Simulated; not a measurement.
CHO2, charge +1, singlet, at a GFN2-xTB geometry.

The input:
Input:
```yaml
crystal:
  periodic: [false, false, false]
  atoms:
    - {symbol: O, position_ang: [1.21306943, -0.14410509, -0.06170642]}
    - {symbol: C, position_ang: [0.10887143, -0.00061822, -0.02177577]}
    - {symbol: O, position_ang: [-1.06740096, 0.07785148, 0.11883730]}
    - {symbol: H, position_ang: [-1.81857638, 0.53373819, -0.32639241]}
basis:
  gaussian:
    orbitals: def2-TZVP
total_charge: 1
magnetization: {spin_polarized: false}
correlation: {method: ccsd_t, diis_vectors: 2}
```

What total energy does CCSD(T)/def2-TZVP give?

-188.540671 Ha

Predict the MP2 correlation energy from CCSD(T)/def2-TZVP.

-0.5876 Eh

What is the computed number of basis functions (CCSD(T)/def2-TZVP)?

99

What T1 diagnostic does CCSD(T)/def2-TZVP give?

0.017
